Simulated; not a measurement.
All-electron atom: neutral darmstadtium in [Rn] 5f14 6d9 7s1 (a chosen configuration; the ground configuration is not known).

All-electron calculation, scalar-relativistic Kohn-Sham, r2SCAN, spin-unpolarised, spherical densities, finite nucleus; meta-GGA in the generalised Kohn-Sham scheme; Fermi nuclear charge, rms radius 6.05 fm (estimated from 0.836 A^(1/3) + 0.57 fm). Program: a radial shooting solver on a logarithmic mesh with Libxc functionals.

Energy parts (eV):
| part | energy |
|---|---|
| total | -1215805.31 |
| kinetic | 1584236.54 |
| electron-nucleus | -3218208.60 |
| Hartree | 436093.94 |
| exchange-correlation | -17927.19 |

Orbitals (lengths in bohr, moments of r in powers of bohr; <r^-3> diverges for s and p1/2; r(90%) holds 90 % of the orbital's charge):
| orbital | occ. | eigenvalue (eV) | r(90%) | <r^-3> |
|---|---|---|---|---|
| 1s | 2 | -183101.6 | 0.0193 | - |
| 2s | 2 | -36979.84 | 0.0674 | - |
| 2p | 6 | -28144.67 | 0.0700 | 106500 |
| 3s | 2 | -9873.715 | 0.164 | - |
| 3p | 6 | -7504.781 | 0.180 | 27840 |
| 3d | 10 | -6005.223 | 0.171 | 2503 |
| 4s | 2 | -2793.952 | 0.339 | - |
| 4p | 6 | -2025.417 | 0.381 | 8027 |
| 4d | 10 | -1451.995 | 0.402 | 679.6 |
| 4f | 14 | -912.1990 | 0.396 | 158.8 |
| 5s | 2 | -706.3499 | 0.663 | - |
| 5p | 6 | -454.1433 | 0.767 | 2224 |
| 5d | 10 | -247.0711 | 0.885 | 165.9 |
| 6s | 2 | -119.6974 | 1.38 | - |
| 5f | 14 | -56.5108 | 1.14 | 27.28 |
| 6p | 6 | -53.9359 | 1.77 | 414.9 |
| 7s | 1 | -8.0852 | 3.89 | - |
| 6d | 9 | -5.8393 | 3.00 | 15.14 |

The highest occupied level is 6d at -5.839 eV. The density falls to 0.001 e/bohr^3 at r = 4.41 bohr.

The run behind this needed 2.8 s on one thread (processor not recorded).
